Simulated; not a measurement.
Results of a calculation; reference values are marked as such.
Q: Species: At III. Configuration: [Hg] 6p3 (the NIST ground configuration). Level of theory: scalar-relativistic Kohn-Sham, PBE, spin-unpolarised, spherical densities, point nucleus (a radial shooting solver on a logarithmic mesh with Libxc functionals). Some entries of the table are withheld. Estimate them.

orbital  occ.  eigenvalue (hartree)  <r^2> (bohr^2)  <r> (bohr)
1s          2             -3526.621       0.0003248         (1)
2s          2             -639.9094             (2)     0.06428
2p          6             -544.1391        0.004237     0.05883
3s          2             -156.6654         0.03148      0.1659
3p          6             -129.5055         0.03294      0.1685
3d         10             -103.1277         0.02731      0.1528
4s          2             -37.44053          0.1488      0.3632
4p          6             -28.54929          0.1713      0.3884
4d         10             -18.66617          0.1903      0.4064
4f         14              -7.85448          0.2071      0.4177
5s          2              -7.55881             (3)      0.7884
5p          6              -4.99671             (4)      0.8947
5d         10                   (5)           1.431       1.118
6s          2              -1.36853           3.973       1.884
6p          3              -0.84792           6.236       2.355

A: 
(1) 1s <r> (bohr): 0.01528
(2) 2s <r^2> (bohr^2): 0.004905
(3) 5s <r^2> (bohr^2): 0.6954
(4) 5p <r^2> (bohr^2): 0.9003
(5) 5d eigenvalue (hartree): -2.15546

Timing: the run behind this took 0.19 s (wall time) on one thread (processor not recorded).
